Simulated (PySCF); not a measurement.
# The second ionisation energy along the 6p block

Calculated with PySCF 2.14 from differences of total energies of unrestricted determinants, without spin-orbit coupling. Values in eV. The last column holds reference values (NIST; (s) semi-empirical, (t) theoretical, else measured). Unmarked ones compare directly (S terms, centres of terms, or small fine structure); those marked * lie between the lowest fine-structure levels and include a spin-orbit shift.

```
                            element                                   configurations     UHF  SCS-MP2 (valence)  CCSD (valence)     LDA    PBE0  r2SCAN           reference
Tl (aug-cc-pVTZ-DK3, spin-free X2C)          [Xe] 4f14 5d10 6s2 → [Xe] 4f14 5d10 6s1  18.356             19.009          19.097  20.951  20.180  20.348              20.428
Pb (aug-cc-pVTZ-DK3, spin-free X2C)      [Xe] 4f14 5d10 6s2 6p1 → [Xe] 4f14 5d10 6s2  13.224             13.396          13.459  13.940  13.753  13.820              13.869
Bi (aug-cc-pVTZ-DK3, spin-free X2C)  [Xe] 4f14 5d10 6s2 6p2 → [Xe] 4f14 5d10 6s2 6p1  15.330             15.543          15.637  16.004  15.841  15.921            16.703 *
Po (aug-cc-pVTZ-DK3, spin-free X2C)  [Xe] 4f14 5d10 6s2 6p3 → [Xe] 4f14 5d10 6s2 6p2  17.498             17.741          17.858  18.066  17.957  18.079    19.3 ± 1.7 (s) *
At (aug-cc-pVTZ-DK3, spin-free X2C)  [Xe] 4f14 5d10 6s2 6p4 → [Xe] 4f14 5d10 6s2 6p3  16.646             17.327          17.388  18.071  17.726  17.661  17.88 ± 0.02 (s) *
Rn (aug-cc-pVTZ-DK3, spin-free X2C)  [Xe] 4f14 5d10 6s2 6p5 → [Xe] 4f14 5d10 6s2 6p4  18.843             19.533          19.563  20.171  19.861  19.804  18.99 ± 0.06 (t) *
```

For Bi, Po, At, Rn a determinant mixes LS terms or the coupling is close to jj, so these rows are model values.

"Valence" correlates the outer s and p shells and, in groups 3 to 12 and the f block, the outer d or f shell, open or full, or the next shell where the ion has no valence electron left; the wider scheme adds the next inner shell.
